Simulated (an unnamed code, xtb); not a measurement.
**Ranking isomers of CH2F2OSi+**

11 gas-phase structures of CH2F2OSi+, found in a search over its isomers (lower ones may exist). Each was relaxed with GFN2-xTB; where two conformers were screened, the lower at r2SCAN-D4/def2-SVP is listed:

A. the doublet with the links of `FC/[O+]=[Si]/F`
B. the doublet with the links of `O[Si+](F)[CH]F`
C. the doublet with the links of `[CH2]O[Si+](F)F`
D. the doublet with the links of `[H]/[C]=[O+]/[SiH](F)F`
E. the doublet with the links of `O[C](F)[SiH+]F`
F. the doublet with the links of `O[CH][Si+](F)F`
G. a doublet given by its coordinates
H. the doublet with the links of `FC/[O+]=[Si]\F`
I. the doublet with the links of `[H]/[C]=[O+]\[SiH](F)F`
J. the doublet with the links of `F[CH]O[SiH+]F`
K. a doublet given by its coordinates

G (Å):

```xyz
7

C    -0.0269    0.1861    0.9014
F     0.2013    0.9205   -1.7706
F     1.7329    2.0582   -0.1618
O     0.0195   -0.7860    1.5178
Si    1.3211    0.6450   -0.7060
H    -0.7090    1.0557    0.9634
H     2.2828   -0.4024   -0.8819
```

Close contacts (Å): C1–O4 1.15, C1–Si5 2.15, F2–Si5 1.57, F3–Si5 1.57, C1–H6 1.11, Si5–H7 1.43.

K (Å):

```tsv
atom	x (Å)	y (Å)	z (Å)
C	0.0278	0.0348	-0.7585
F	0.9129	2.2584	1.3277
F	2.3540	0.0885	1.3496
O	1.1562	0.8323	-1.0115
Si	1.4028	1.0128	0.5476
H	-0.9382	0.5020	-0.9179
H	0.1491	-1.0341	-0.9006
```

Close contacts (Å): C1–O4 1.40, C1–Si5 2.13, F2–Si5 1.55, F3–Si5 1.55, O4–Si5 1.59, C1–H6 1.08, C1–H7 1.09.

Question: Which do you expect lowest at r2SCAN-D4/def2-SVP, and how would the others follow?

Answer: Calculated order at r2SCAN-D4/def2-SVP: F (0.0), D (3.9), C (4.4), I (5.3), G (6.6), K (7.7), B (11.9), H (23.7), A (25.0), J (28.3), E (31.2) kcal/mol. Less than 1 kcal/mol parts D and C; C and I, so the order within those pairs means little. CCSD(T)/def2-SVP + ΔMP2/def2-TZVPP after further relaxation puts C lowest instead.

Energies above the lowest of each column, in kcal/mol; the last columns are at B3LYP-D3(BJ)/def2-SVP geometries and were run for some of them only (a dash: not run or not comparable):

```json
{"structure": "F", "GFN2-xTB": "8.9", "HF/STO-3G": "10.2", "r2SCAN-D4/def2-SVP": "0.0", "B3LYP-D3(BJ)/def2-SVP": "10.2", "CCSD(T)/def2-SVP + ΔMP2/def2-TZVPP": "13.0"}
{"structure": "D", "GFN2-xTB": "17.3", "HF/STO-3G": "4.6", "r2SCAN-D4/def2-SVP": "3.9", "B3LYP-D3(BJ)/def2-SVP": "10.6", "CCSD(T)/def2-SVP + ΔMP2/def2-TZVPP": "9.4"}
{"structure": "C", "GFN2-xTB": "0.0", "HF/STO-3G": "13.1", "r2SCAN-D4/def2-SVP": "4.4", "B3LYP-D3(BJ)/def2-SVP": "0.0", "CCSD(T)/def2-SVP + ΔMP2/def2-TZVPP": "0.0"}
{"structure": "I", "GFN2-xTB": "16.1", "HF/STO-3G": "7.3", "r2SCAN-D4/def2-SVP": "5.3", "B3LYP-D3(BJ)/def2-SVP": "12.5", "CCSD(T)/def2-SVP + ΔMP2/def2-TZVPP": "–"}
{"structure": "G", "GFN2-xTB": "15.6", "HF/STO-3G": "20.5", "r2SCAN-D4/def2-SVP": "6.6", "B3LYP-D3(BJ)/def2-SVP": "14.6", "CCSD(T)/def2-SVP + ΔMP2/def2-TZVPP": "–"}
{"structure": "K", "GFN2-xTB": "20.3", "HF/STO-3G": "17.4", "r2SCAN-D4/def2-SVP": "7.7", "B3LYP-D3(BJ)/def2-SVP": "–", "CCSD(T)/def2-SVP + ΔMP2/def2-TZVPP": "–"}
{"structure": "B", "GFN2-xTB": "16.5", "HF/STO-3G": "12.7", "r2SCAN-D4/def2-SVP": "11.9", "B3LYP-D3(BJ)/def2-SVP": "–", "CCSD(T)/def2-SVP + ΔMP2/def2-TZVPP": "–"}
{"structure": "H", "GFN2-xTB": "20.5", "HF/STO-3G": "6.0", "r2SCAN-D4/def2-SVP": "23.7", "B3LYP-D3(BJ)/def2-SVP": "–", "CCSD(T)/def2-SVP + ΔMP2/def2-TZVPP": "–"}
{"structure": "A", "GFN2-xTB": "20.1", "HF/STO-3G": "0.0", "r2SCAN-D4/def2-SVP": "25.0", "B3LYP-D3(BJ)/def2-SVP": "–", "CCSD(T)/def2-SVP + ΔMP2/def2-TZVPP": "–"}
{"structure": "J", "GFN2-xTB": "9.2", "HF/STO-3G": "20.5", "r2SCAN-D4/def2-SVP": "28.3", "B3LYP-D3(BJ)/def2-SVP": "–", "CCSD(T)/def2-SVP + ΔMP2/def2-TZVPP": "–"}
{"structure": "E", "GFN2-xTB": "29.8", "HF/STO-3G": "23.5", "r2SCAN-D4/def2-SVP": "31.2", "B3LYP-D3(BJ)/def2-SVP": "–", "CCSD(T)/def2-SVP + ΔMP2/def2-TZVPP": "–"}
```

CCSD(T)/def2-SVP + ΔMP2/def2-TZVPP puts C lowest of those it was run on; HF/STO-3G picks A, r2SCAN-D4/def2-SVP picks F. CCSD(T)/def2-SVP + ΔMP2/def2-TZVPP orders those it was run on as C (0.0), D (9.4), F (13.0) kcal/mol. Flexible structures stand in one conformer each, not always the lowest. Frequencies (B3LYP-D3(BJ)/def2-SVP) were run for C, D, F alone. The ΔMP2 step shifts differences by up to 3.5 kcal/mol, which makes them less sure. Open shells are spin-unrestricted. ΔMP2 is the change of the MP2 energy from the smaller to the larger basis.

Over these structures GFN2-xTB departs from r2SCAN-D4/def2-SVP by 8.2 kcal/mol on average once a common shift is removed. The r2SCAN-D4/def2-SVP energy: about 1.2 s on a shared host (unnamed code).

Hardware used for the timed runs behind this: 2 threads of Intel Xeon 6975P-C (Granite Rapids). The machines were shared, and the unnamed code was a development build.
